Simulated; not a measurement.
Consider the isomerisation: `C=[CH][GeH]([OH])[SH]` → `[OH][GeH]1[CH2]S[CH2]1`.

Computed with an electronic-structure code on PBE0-D4/def2-TZVP structures; ΔE is electronic, products minus reactants. CCSD(T)/CBS adds triple-zeta CCSD(T) − MP2 to the extrapolated MP2 energy (def2 sets, frozen cores). DFT in def2-TZVPP. For Ge outer-core shells are correlated without core-valence functions, which leaves a few kJ/mol of doubt a bond. Scalar relativity is left out up to krypton. Each species was taken in one conformer, which may not be the lowest. Close contacts that the SMILES don't draw, and that count in the energies: S···Ge 2.69 Å in `[OH][GeH]1[CH2]S[CH2]1`.

`C=[CH][GeH]([OH])[SH]`:

Z-matrix (Å, degrees):
```
Ge
C 1 1.925
S 1 2.225 2 112.4
O 1 1.780 2 104.0 3 119.1
H 1 1.539 2 115.4 3 -119.3
C 2 1.327 1 121.4 3 -115.0
H 2 1.087 1 118.3 3 64.2
H 3 1.344 1 93.6 2 46.0
H 4 0.960 1 111.9 2 -160.2
H 6 1.086 2 121.6 1 179.4
H 6 1.085 2 121.5 1 -0.8
```

`[OH][GeH]1[CH2]S[CH2]1`:

Z-matrix (Å, degrees):
```
Ge
C 1 1.970
S 1 2.694 2 42.7
O 1 1.779 2 117.3 3 128.8
C 1 1.970 2 84.3 3 10.9
H 1 1.534 2 116.9 3 -106.5
H 2 1.091 1 114.8 3 -114.8
H 2 1.090 1 116.5 3 115.4
H 4 0.960 1 112.9 2 -49.1
H 5 1.090 1 116.5 2 -126.3
H 5 1.091 1 114.8 2 103.9
```

**Question.** Is it downhill or uphill in electronic energy at CCSD(T)/CBS, and by how much? (Best estimate.)

**Answer.** Computed: Uphill: ΔE = +48.4 kJ/mol.

**Question.** What do these levels give: ωB97X-V, MP2/def2-TZVPP, SCS-MP2/def2-TZVPP, CCSD/def2-TZVPP, MP2/def2-QZVPP, SCS-MP2/def2-QZVPP? (An estimate is asked.)

**Answer.** Computed: ωB97X-V 42.1, MP2/def2-TZVPP 42.5, SCS-MP2/def2-TZVPP 50.6, CCSD/def2-TZVPP 55.9, MP2/def2-QZVPP 39.4, SCS-MP2/def2-QZVPP 47.9 kJ/mol.

Largest T1 diagnostic among the species: 0.012.

In def2-TZVPP, CCSD(T) changes the Hartree–Fock value by −29.2 kJ/mol (the triples alone add −2.8 kJ/mol) and MP2 changes it by −39.9 kJ/mol. From PBE to PBE0 (25 % exact exchange), in def2-TZVPP and without D4, ΔE moves by −3.1 kJ/mol.

Wall-clock times of runs on species here (11 atoms): PBE0-D4/def2-TZVPP single point (2 runs), 1.6 to 2.9 s each; wB97X-V/def2-TZVPP single point (2 runs), 3.5 to 6.5 s each; MP2/def2-QZVPP single point (2 runs), 12 to 22 s each; PBE0-D4/def2-TZVP relaxation (2 runs), 20 to 33 s each; PBE0-D4/def2-TZVP vibrational analysis, 85 s; CCSD(T)/def2-TZVPP single point (2 runs), 92 s to 2.6 min each. They ran on 4 threads of AMD EPYC 9R45 or Intel Xeon Platinum 8488C. The hosts were shared with other jobs. The program was a development build.
